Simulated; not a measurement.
Results of a calculation; reference values are marked as such.
Species: Nb. Configuration: [Kr] 4d3 5s1 5d1 (not the ground configuration).

Code: a radial shooting solver on a logarithmic mesh with Libxc functionals. Model: Dirac Kohn-Sham, PBEsol, spin-unpolarised, spherical densities, finite nucleus; open shells fill j = l - 1/2 first; Fermi nuclear charge, rms radius 4.324 fm.

Energy parts (hartree):
part                       energy
total                 -3817.75820
kinetic                3951.56047
electron-nucleus      -9213.02967
Hartree                1560.21209
exchange-correlation   -116.50109

Orbitals (lengths in bohr, moments of r in powers of bohr; <r^-3> diverges for s and p1/2; r(max) is where P^2 peaks; r(90%) holds 90 % of the orbital's charge):
orbital  occ.  eigenvalue (hartree)   r(max)  r(90%)     <r^2>   <r^-3>
1s1/2       2             -690.6541  0.02350  0.0647  0.001759        -
2s1/2       2             -96.79945   0.1334   0.244   0.02941        -
2p1/2       2             -88.87157   0.1039   0.220   0.02225        -
2p3/2       4             -85.35535   0.1076   0.226   0.02363     2209
3s1/2       2             -16.34002   0.3960   0.656    0.2254        -
3p1/2       2             -13.35555   0.3834   0.665    0.2245        -
3p3/2       4             -12.78573   0.3926   0.680    0.2352    362.5
3d3/2       4              -7.51074   0.3327   0.692    0.2243    52.17
3d5/2       6              -7.40461   0.3355   0.697    0.2278    49.85
4s1/2       2              -2.37678    1.031    1.69     1.515        -
4p1/2       2              -1.54979    1.104    1.89     1.861        -
4p3/2       4              -1.47137    1.129    1.94     1.953    49.96
4d3/2       3              -0.31323    1.454    3.13     4.592    3.462
4d5/2       0              -0.30642    1.466    3.16     4.688    3.281
5s1/2       1              -0.28014    2.858    4.84     12.35        -
5d3/2       1              -0.02626    9.351    15.3     121.9  0.07611
5d5/2       0              -0.02611    9.393    15.3     122.7  0.07342

The highest occupied level is 5d3/2 at -0.715 eV. The configuration is held as typed, so some empty levels lie below it. The electron density at the nucleus is 8.237e+04 e/bohr^3. Summed over all electrons, <r^2> = 166.9 bohr^2, which gives a Langevin (diamagnetic) susceptibility term of -132 x 10^-6 cm^3/mol. The density falls to 0.001 e/bohr^3 at r = 4.48 bohr.

The calculation behind this took 0.12 s on one thread (processor not recorded).
